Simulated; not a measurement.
`BN([SiH2][SiH3])[SiH2]Cl` + `COC(O)S` → `BSC(O)OC` + `[SiH3][SiH2]N[SiH2]Cl`  (ligand exchange at a B–N bond)

Calculated with an electronic-structure code (gas phase, PBE0-D4/def2-TZVP geometries, no zero-point term in ΔE). CCSD(T)/CBS is the MP2 limit (def2-TZVPP, def2-QZVPP) plus CCSD(T) − MP2 in def2-TZVPP, frozen cores. Functionals use def2-TZVPP. B3LYP here is the variant with VWN-RPA as its local correlation; programs differ in this. One conformer a species, not always the lowest.

```json
{"level": "PBE-D4", "ΔE (kJ/mol)": "-0.3", "difference from CCSD(T)/CBS": "-13.1"}
{"level": "r2SCAN-D4", "ΔE (kJ/mol)": "1.8", "difference from CCSD(T)/CBS": "-11.0"}
{"level": "PBE0-D4", "ΔE (kJ/mol)": "4.7", "difference from CCSD(T)/CBS": "-8.1"}
{"level": "B3LYP-D4", "ΔE (kJ/mol)": "11.1", "difference from CCSD(T)/CBS": "-1.7"}
{"level": "ωB97X-V", "ΔE (kJ/mol)": "13.2", "difference from CCSD(T)/CBS": "0.4"}
{"level": "ωB97M-V", "ΔE (kJ/mol)": "13.8", "difference from CCSD(T)/CBS": "1.0"}
{"level": "B2PLYP", "ΔE (kJ/mol)": "11.3", "difference from CCSD(T)/CBS": "-1.5"}
{"level": "PBE", "ΔE (kJ/mol)": "-1.8", "difference from CCSD(T)/CBS": "-14.6"}
{"level": "r2SCAN", "ΔE (kJ/mol)": "1.3", "difference from CCSD(T)/CBS": "-11.5"}
{"level": "PBE0", "ΔE (kJ/mol)": "3.3", "difference from CCSD(T)/CBS": "-9.5"}
{"level": "B3LYP", "ΔE (kJ/mol)": "8.7", "difference from CCSD(T)/CBS": "-4.1"}
{"level": "HF/def2-TZVPP", "ΔE (kJ/mol)": "22.2", "difference from CCSD(T)/CBS": "9.4"}
{"level": "MP2/def2-TZVPP", "ΔE (kJ/mol)": "14.3", "difference from CCSD(T)/CBS": "1.5"}
{"level": "SCS-MP2/def2-TZVPP", "ΔE (kJ/mol)": "17.8", "difference from CCSD(T)/CBS": "5.0"}
{"level": "CCSD/def2-TZVPP", "ΔE (kJ/mol)": "17.7", "difference from CCSD(T)/CBS": "4.9"}
{"level": "CCSD(T)/def2-TZVPP", "ΔE (kJ/mol)": "14.9", "difference from CCSD(T)/CBS": "2.1"}
{"level": "HF/def2-QZVPP", "ΔE (kJ/mol)": "22.9", "difference from CCSD(T)/CBS": "10.1"}
{"level": "MP2/def2-QZVPP", "ΔE (kJ/mol)": "13.3", "difference from CCSD(T)/CBS": "0.5"}
{"level": "SCS-MP2/def2-QZVPP", "ΔE (kJ/mol)": "16.7", "difference from CCSD(T)/CBS": "3.9"}
{"level": "HF/CBS(def2)", "ΔE (kJ/mol)": "23.0", "difference from CCSD(T)/CBS": "10.2"}
{"level": "MP2/CBS(def2)", "ΔE (kJ/mol)": "12.2", "difference from CCSD(T)/CBS": "-0.6"}
{"level": "CCSD/CBS(def2)", "ΔE (kJ/mol)": "15.5", "difference from CCSD(T)/CBS": "2.7"}
{"level": "CCSD(T)/CBS", "ΔE (kJ/mol)": "12.8", "difference from CCSD(T)/CBS": "0"}
```

Largest T1 diagnostic among the species: 0.014.

In def2-TZVPP, CCSD(T) changes the Hartree–Fock value by −7.3 kJ/mol (the triples alone add −2.7 kJ/mol) and MP2 changes it by −8.0 kJ/mol. From PBE to PBE0 (25 % exact exchange), in def2-TZVPP and without D4, ΔE moves by +5.2 kJ/mol.

CCSD(T)/CBS has its own doubt, a few kJ/mol and more with outer-core shells, so smaller differences from it don't rank the levels.

Wall times of runs on species here (11 to 15 atoms): PBE-D4/def2-TZVPP single point (4 runs), 1.2 to 6 s each on 2 to 4 threads, plus one NVIDIA H100 GPU for 2 of the runs; r2SCAN-D4/def2-TZVPP single point (4 runs), 2 to 8.5 s each on 2 to 4 threads, plus one NVIDIA H100 GPU for 2 of the runs; MP2/def2-QZVPP single point (4 runs), 6.5 to 43 s each on 2 to 4 threads, plus one NVIDIA H100 GPU for 2 of the runs; wB97M-V/def2-TZVPP single point (4 runs), 4.8 to 21 s each on 2 to 4 threads, plus one NVIDIA H100 GPU for 2 of the runs; CCSD(T)/def2-TZVPP single point (4 runs), 14 s to 8.8 min each on 2 to 4 threads, plus one NVIDIA H100 GPU for 2 of the runs; PBE0-D4/def2-TZVP vibrational analysis, 6.3 min on 4 threads. They ran on AMD EPYC 7R13 or Intel Xeon 6975P-C (where recorded). Some hosts and some GPUs were shared with other jobs. The program was a development build.
